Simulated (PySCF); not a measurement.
Molecule: furfural, C5H4O2.

Cartesian coordinates in Å; atom numbers follow the order of the lines, from 1:
```xyz
11

O    -2.9772    1.0494    0.2900
C    -2.3071    0.0644    0.0934
C    -0.8524    0.0786    0.0223
C     0.0690    1.0897    0.1430
C     1.3420    0.4842   -0.0240
C     1.0964   -0.8473   -0.2328
O    -0.2172   -1.0982   -0.2061
H    -2.7592   -0.9488   -0.0526
H    -0.1668    2.1348    0.3296
H     2.3174    0.9649    0.0054
H     1.7471   -1.7007   -0.4090
```

Geometry PBE0-D3(BJ)/def2-SVP throughout; GIAO in PySCF 2.14.0 with density-fitted response routines, gas phase, one conformer, non-relativistic; equivalent atoms averaged; basis pcSseg-1.

For orientation, PBE0 gives these absolute shieldings σ: O1 -310.6, O7 25.7, C3 26.8, C6 33.6, C5 66.1, H8 21.51, H11 23.77, H9 23.75, H10 24.52 ppm.

A run gave: O1 -273.8, O7 27.1, C3 27.1, C6 35.3, C5 65.7, H8 21.62, H11 24.05, H9 24.13, H10 24.84 ppm (absolute shieldings σ).

Problem. Which functional was used in that run?
A. WP04
B. PBE
C. B97-D
D. B97-2

Solution. C. O1 tells them apart best: B97-D gives -273.8, WP04 gives -281.8, B97-2 gives -289.7, PBE gives -303.9 ppm.

Wall times with 11 atoms in the input: WP04/pcSseg-1 NMR shielding, 11 s; PBE0/pcSseg-1 NMR shielding, 11 s; PBE/pcSseg-1 NMR shielding, 15 s; B97-2/pcSseg-1 NMR shielding, 20 s; B97-D/pcSseg-1 NMR shielding, 28 s. They ran on one thread (processor not recorded). This isn't a like-for-like benchmark.
